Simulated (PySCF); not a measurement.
C3H11BO2Si, singlet, geometry from GFN2-xTB.

PySCF was given this input:
```python
from pyscf import gto, scf, mcscf
import numpy

mol = gto.M(
    atom='''
B     0.71100626   -0.32267683    1.14683010
O     0.32595512   -1.39542745    1.88115621
H     0.81707174   -1.58756550    2.68492242
O     1.75003189    0.46373419    1.52136524
H     2.21426762    0.23650259    2.33192287
Si   -0.29443340    0.12827160   -0.50256437
C     0.78374012    1.00799208   -1.82360258
C    -1.75839714    1.32068038   -0.13545143
C    -1.06613406   -1.40705690   -1.35623450
H     0.19339615    1.31324582   -2.68181078
H     1.25248138    1.89638667   -1.41206422
H     1.57780708    0.36123239   -2.18509349
H    -1.40842545    2.25310472    0.29814868
H    -2.46161114    0.87814904    0.56423454
H    -2.30596082    1.56496771   -1.04042991
H    -1.69888522   -1.95668340   -0.66640566
H    -0.30171725   -2.09252545   -1.71023434
H    -1.67453745   -1.12538010   -2.20988002
''',
    basis='sto-3g',
    verbose=4,
)

mf = scf.RHF(mol)
mf.kernel()
mc = mcscf.CASSCF(mf, 6, 6)
mc.fix_spin_(ss=0.0)
mc.kernel()
occ = numpy.linalg.eigvalsh(mc.fcisolver.make_rdm1(mc.ci, mc.ncas, mc.nelecas))[::-1]
ss = mc.fcisolver.spin_square(mc.ci, mc.ncas, mc.nelecas)[0]
print('natural occupations', occ.round(4), ' <S^2>', round(ss, 4))
```

### Question
Predict the SCF-reference Mulliken (on the basis functions themselves) charges in atom order from PySCF with CASSCF(6,6)/STO-3G.

### Answer
B1 0.31, O2 -0.38, H3 0.20, O4 -0.38, H5 0.20, Si6 0.75, C7 -0.36, C8 -0.36, C9 -0.36, H10 0.05, H11 0.05, H12 0.04, H13 0.04, H14 0.04, H15 0.05, H16 0.05, H17 0.04, H18 0.05

### Question
Give the SCF-reference HOMO energy at the level CASSCF(6,6)/STO-3G.

### Answer
-8.94 eV

### Question
Give the nuclear repulsion energy at the level CASSCF(6,6)/STO-3G.

### Answer
371.0605 Eh

### Question
What SCF-reference HOMO-LUMO gap does CASSCF(6,6)/STO-3G give?

### Answer
17.87 eV

### Question
What number of basis functions does CASSCF(6,6)/STO-3G give?

### Answer
50
